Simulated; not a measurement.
The numbers below are computed, except where a source is named.
All-electron atom: Db in [Rn] 5f14 6d3 7s1.5 6f0.5 (fractional occupations, a model configuration). Level of theory: scalar-relativistic Kohn-Sham, LDA (Slater exchange, Perdew-Wang correlation), spin-unpolarised, spherical densities, finite nucleus; Fermi nuclear charge, rms radius 5.96 fm (estimated from 0.836 A^(1/3) + 0.57 fm) (a radial shooting solver on a logarithmic mesh with Libxc functionals).

Local quantities along the radius. ELF = 1/(1 + alpha^2) is the electron localisation function; alpha = (tau - tau_W)/tau_unif compares the Pauli kinetic energy density with that of the uniform gas. tau is taken from the large components.

```
   r/bohr * ELF (the largest magnitude, 1, reaches the edge; | marks zero)
 0.001236 |                                                      *
 0.001814 |                                                      *
 0.002663 |                                                      *
 0.003879 |                                                      *
 0.005695 |                                                    *
 0.008361 |                                            *
  0.01227 |                       *
  0.01788 |                   *
  0.02625 |                                    *
  0.03853 |                                      *
  0.05612 |                    *
   0.0824 |                              *
    0.121 |                                  *
   0.1776 |                   *
   0.2587 |                                      *
   0.3798 |                 *
   0.5575 |                                 *
    0.812 |                            *
    1.192 |                          *
     1.75 |                     *
     2.57 |             *
    3.743 |              *
    5.495 |  *
    8.067 *
    11.75 *
    17.25 *
    25.32 *
    37.18 *
    54.15 *
```

On this mesh the ELF has minima near r = 0.015, 0.068, 0.18, 0.38 bohr, which separate the shells, and maxima near 0.032 (0.75), 0.100 (0.69), 0.26 (0.71), 0.68 (0.62), 1.4 (0.49), 3.1 (0.29).

The calculation behind this took 0.23 s of wall time on one thread of Intel Xeon Platinum 8375C. The host was shared with other jobs, which can slow a run.
